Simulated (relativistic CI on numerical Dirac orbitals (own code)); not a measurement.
**Electric-dipole transitions in Rf²⁺**

Calculated at this level of theory: Dirac-Coulomb-Breit CI, separate exchange-only KLI orbitals for each configuration, model QED, valence Slater integrals scaled by 0.85, P86 correlation energy added to each configuration (own radial code, finite nucleus).

Configuration list (outside the closed core [Rn]): 5f¹⁴7s², 5f¹⁴7s6d, 5f¹⁴6d², 5f¹⁴7s7p, 5f¹⁴6d7p, 5f¹⁴7p², 5f¹⁴7s7d, 5f¹⁴6d7d, 5f¹⁴7s7f, 5f¹⁴6d6f, 5f¹⁴7s8s, 5f¹⁴7d², 5f¹⁴6d8s, 5f¹⁴7s8p, 5f¹⁴6d7f, 5f¹⁴5g6d, 5f¹⁴6f², 5f¹⁴7s6f, 5f¹⁴7p7d, 5f¹⁴7s9s, 5f¹⁴7s8d, 5f¹⁴6f7p, 5f¹⁴7s9p, 5f¹⁴7f², 5f¹⁴5g², 5f¹⁴7s10s, 5f¹³7s²6d, 5f¹⁴7s5g, 5f¹⁴7s9d, 5f¹⁴7p7f, 5f¹⁴6f8s, 5f¹⁴5g7p, 5f¹³7s²5g. Double excitations out of closed p, d and f shells are left out; levels of such configurations are missing from the list, as are those of other unlisted configurations, and high levels can miss mixing partners. These lack a partner that the ground configuration has and come out too high: 5f¹³7s²6d, 5f¹³7s²5g.

| λ vac (Å) | Lower | Upper | A (s⁻¹) | gf | Branching (%) |
| --- | --- | --- | --- | --- | --- |
| 573.90 | 5f¹⁴7s² ¹S0 [1] | 5f¹³7s²6d ¹P°1 [183] | 1.38e+10 | 2.04e+00 | 93.4 |
| 774.98 | 5f¹⁴6d² ³F4 [8] | 5f¹⁴6d7f ³G°5 [142] | 2.53e+09 | 2.50e+00 | 93.4 |
| 811.49 | 5f¹⁴6d² ¹G4 [12] | 5f¹⁴6d7f ¹H°5 [149] | 3.55e+09 | 3.85e+00 | 98.7 |
| 851.10 | 5f¹⁴6d7p ³F°4 [27] | 5f¹⁴6f7p ³G5 [194] | 3.81e+09 | 4.55e+00 | n/a |
| 866.81 | 5f¹⁴7s6d ³D1 [2] | 5f¹⁴7s6f ³F°2 [61] | 2.24e+09 | 1.26e+00 | 73.2 |
| 873.56 | 5f¹⁴7s6d ³D2 [3] | 5f¹⁴7s6f ³F°3 [64] | 1.65e+09 | 1.32e+00 | 52.4 |
| 913.44 | 5f¹⁴7s6d ³D3 [4] | 5f¹⁴7s6f ³F°4 [65] | 2.59e+09 | 2.92e+00 | 86.4 |
| 921.32 | 5f¹⁴6d² ³F3 [7] | 5f¹⁴6d6f ³G°4 [82] | 1.80e+09 | 2.06e+00 | 60.8 |
| 923.50 | 5f¹⁴7s6d ¹D2 [5] | 5f¹⁴7s6f ¹F°3 [67] | 2.40e+09 | 2.15e+00 | 66.1 |
| 937.01 | 5f¹⁴6d² ³F2 [6] | 5f¹⁴6d6f ³G°3 [76] | 1.79e+09 | 1.65e+00 | 53.2 |
| 951.57 | 5f¹⁴6d² ³F4 [8] | 5f¹⁴6d6f ³G°5 [85] | 3.09e+09 | 4.61e+00 | 96.0 |
| 989.56 | 5f¹⁴6d² ³F3 [7] | 5f¹⁴6d6f ³G°4 [71] | 1.39e+09 | 1.84e+00 | 71.5 |
| 1002.1 | 5f¹⁴6d² ¹G4 [12] | 5f¹⁴6d6f ¹H°5 [90] | 3.39e+09 | 5.62e+00 | 98.4 |
| 1038.6 | 5f¹⁴6d² ¹D2 [14] | 5f¹⁴6d6f ¹F°3 [88] | 2.67e+09 | 3.02e+00 | 86.2 |
| 1567.2 | 5f¹⁴7s² ¹S0 [1] | 5f¹⁴7s7p ¹P°1 [22] | 1.15e+09 | 1.27e+00 | 61.2 |
| 1626.4 | 5f¹⁴7s6d ³D2 [3] | 5f¹⁴6d7p ³D°3 [24] | 8.28e+08 | 2.30e+00 | 56.2 |
| 1655.7 | 5f¹⁴7s6d ³D3 [4] | 5f¹⁴6d7p ³F°4 [27] | 1.16e+09 | 4.31e+00 | 85.8 |
| 1672.8 | 5f¹⁴7s6d ³D1 [2] | 5f¹⁴6d7p ³D°2 [23] | 5.74e+08 | 1.20e+00 | 35.4 |
| 1702.7 | 5f¹⁴7s6d ³D2 [3] | 5f¹⁴6d7p ³D°2 [23] | 5.98e+08 | 1.30e+00 | 36.9 |
| 2129.4 | 5f¹⁴7s6d ³D3 [4] | 5f¹⁴6d7p ³D°2 [21] | 7.52e+08 | 2.56e+00 | 71.8 |
| 2144.4 | 5f¹⁴6d7p ³F°4 [27] | 5f¹⁴6d7d ³G5 [56] | 1.07e+09 | 8.12e+00 | 100.0 |
| 2176.4 | 5f¹⁴7s6d ³D3 [4] | 5f¹⁴6d7p ³F°3 [20] | 2.66e+08 | 1.32e+00 | 37.5 |
| 2178.8 | 5f¹⁴6d7p ¹F°3 [29] | 5f¹⁴6d7d ¹G4 [66] | 7.03e+08 | 4.50e+00 | 78.2 |
| 2243.4 | 5f¹⁴6d7p ³D°3 [24] | 5f¹⁴6d7d ³G4 [48] | 6.15e+08 | 4.18e+00 | 58.4 |
| 2371.8 | 5f¹⁴6d² ³F4 [8] | 5f¹⁴6d7p ³D°3 [24] | 3.51e+08 | 2.07e+00 | 23.8 |
| 2384.7 | 5f¹⁴6d² ¹G4 [12] | 5f¹⁴6d7p ¹F°3 [29] | 4.78e+08 | 2.86e+00 | 31.4 |
| 3609.8 | 5f¹⁴6d6f ³H°6 [79] | 5f¹⁴5g6d ³I7 [162] | 5.40e+08 | 1.58e+01 | 99.6 |
| 3839.2 | 5f¹⁴6d6f ³H°5 [73] | 5f¹⁴5g6d ³I6 [133] | 4.95e+08 | 1.42e+01 | 95.4 |
| 3851.4 | 5f¹⁴6d6f ³G°5 [85] | 5f¹⁴5g6d ³H6 [154] | 3.70e+08 | 1.07e+01 | 71.3 |
| 4128.3 | 5f¹⁴6d6f ¹H°5 [90] | 5f¹⁴5g6d ¹I6 [163] | 3.82e+08 | 1.27e+01 | 75.7 |

Terms are leading LS components. Brackets give the number of a level in order of energy, since labels repeat. The list gives strong lines, with weight on those to low levels, without lines whose two gauges differ by over a factor of 2.5, among the lowest 195 of 307 levels, so that lines to higher ones, which can be the strongest, are missing, and without lines across small gaps between configurations, and without 16 lines that miss the measured interval by over 3.5 %, start from a term whose rates miss tabulated ones by over 60 %, have gauges far apart or, lacking measured levels, span too small a gap for the errors found; lines with a level outside our table were not tested and can miss by more. Levels whose partners in the same complex of configurations lie outside the list can be far off, and so can their lines. Rates are taken at the computed energies, electric ones in the length gauge.

For a near-neutral ion this model can misplace configurations by up to about 10,000 cm⁻¹ (more where the count of f electrons changes) and terms by 10 to 25 % of their spread. Rates follow the energies as ν³ (E1, M1) or ν⁵ (E2), so they and the lifetimes can be off by large factors. The fine structure of a lone outer electron comes out too small, for d and f at times inverted, and misplaced configurations move strength between like terms.

LS names give the leading component of a level, which can be under half, so a name can repeat, a term be missing and a line seem to break the LS rules.

The run behind this needed 6.4 s of wall time on one thread of Arm Neoverse V1. The host was shared with other jobs, which can slow a run.
